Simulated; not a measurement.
Reaction (ligand exchange at the Si–N bond): `COCN[SiH3]` + `CSBO` → `CSBO[SiH3]` + `COCN`

Program: an electronic-structure code. Geometries: PBE0-D4/def2-TZVP. ΔE: electronic, gas phase. CCSD(T)/CBS adds triple-zeta CCSD(T) − MP2 to the extrapolated MP2 energy (def2 sets, frozen cores). This one scheme is used for every species. Functionals use def2-TZVPP. B3LYP here is the variant with VWN-RPA as its local correlation; programs differ in this. One conformer a species, not always the lowest.

```json
{"level": "PBE-D4", "ΔE (kJ/mol)": "-37.9", "difference from CCSD(T)/CBS": "6.6"}
{"level": "r2SCAN-D4", "ΔE (kJ/mol)": "-43.7", "difference from CCSD(T)/CBS": "0.8"}
{"level": "PBE0-D4", "ΔE (kJ/mol)": "-39.5", "difference from CCSD(T)/CBS": "5.0"}
{"level": "B3LYP-D4", "ΔE (kJ/mol)": "-44.7", "difference from CCSD(T)/CBS": "-0.2"}
{"level": "ωB97X-V", "ΔE (kJ/mol)": "-42.3", "difference from CCSD(T)/CBS": "2.2"}
{"level": "ωB97M-V", "ΔE (kJ/mol)": "-41.3", "difference from CCSD(T)/CBS": "3.2"}
{"level": "B2PLYP", "ΔE (kJ/mol)": "-45.7", "difference from CCSD(T)/CBS": "-1.2"}
{"level": "PBE", "ΔE (kJ/mol)": "-38.8", "difference from CCSD(T)/CBS": "5.7"}
{"level": "r2SCAN", "ΔE (kJ/mol)": "-44.1", "difference from CCSD(T)/CBS": "0.4"}
{"level": "PBE0", "ΔE (kJ/mol)": "-40.3", "difference from CCSD(T)/CBS": "4.2"}
{"level": "B3LYP", "ΔE (kJ/mol)": "-46.0", "difference from CCSD(T)/CBS": "-1.5"}
{"level": "HF/def2-TZVPP", "ΔE (kJ/mol)": "-54.2", "difference from CCSD(T)/CBS": "-9.7"}
{"level": "MP2/def2-TZVPP", "ΔE (kJ/mol)": "-42.8", "difference from CCSD(T)/CBS": "1.7"}
{"level": "SCS-MP2/def2-TZVPP", "ΔE (kJ/mol)": "-45.1", "difference from CCSD(T)/CBS": "-0.6"}
{"level": "CCSD/def2-TZVPP", "ΔE (kJ/mol)": "-44.4", "difference from CCSD(T)/CBS": "0.1"}
{"level": "CCSD(T)/def2-TZVPP", "ΔE (kJ/mol)": "-43.4", "difference from CCSD(T)/CBS": "1.1"}
{"level": "HF/def2-QZVPP", "ΔE (kJ/mol)": "-55.1", "difference from CCSD(T)/CBS": "-10.6"}
{"level": "MP2/def2-QZVPP", "ΔE (kJ/mol)": "-43.7", "difference from CCSD(T)/CBS": "0.8"}
{"level": "SCS-MP2/def2-QZVPP", "ΔE (kJ/mol)": "-45.9", "difference from CCSD(T)/CBS": "-1.4"}
{"level": "HF/CBS(def2)", "ΔE (kJ/mol)": "-55.2", "difference from CCSD(T)/CBS": "-10.7"}
{"level": "MP2/CBS(def2)", "ΔE (kJ/mol)": "-43.9", "difference from CCSD(T)/CBS": "0.6"}
{"level": "CCSD/CBS(def2)", "ΔE (kJ/mol)": "-45.4", "difference from CCSD(T)/CBS": "-0.9"}
{"level": "CCSD(T)/CBS", "ΔE (kJ/mol)": "-44.5", "difference from CCSD(T)/CBS": "0"}
```

Largest T1 diagnostic among the species: 0.013.

In def2-TZVPP, CCSD(T) changes the Hartree–Fock value by +10.8 kJ/mol (the triples alone add +1.0 kJ/mol) and MP2 changes it by +11.4 kJ/mol.

CCSD(T)/CBS has its own doubt, a few kJ/mol and more with outer-core shells, so smaller differences from it don't rank the levels.

Wall-clock times of runs on species here (9 to 14 atoms): PBE-D4/def2-TZVPP single point (4 runs), 1.1 to 2.8 s each on 2 to 4 threads; B3LYP-D4/def2-TZVPP single point (4 runs), 2.1 to 5.5 s each on 2 to 4 threads; wB97X-V/def2-TZVPP single point (4 runs), 3.1 to 9 s each on 2 to 4 threads; MP2/def2-QZVPP single point (3 runs), 11 to 25 s each on 2 to 4 threads; CCSD(T)/def2-QZVPP single point, 47 s on one NVIDIA H100 GPU, with 2 threads; PBE0-D4/def2-TZVP vibrational analysis (3 runs), 83 s to 2.8 min each on 2 to 4 threads. They ran on various AMD EPYC and Arm Neoverse processors. The hosts and some GPUs were shared with other jobs. The program was a development build.
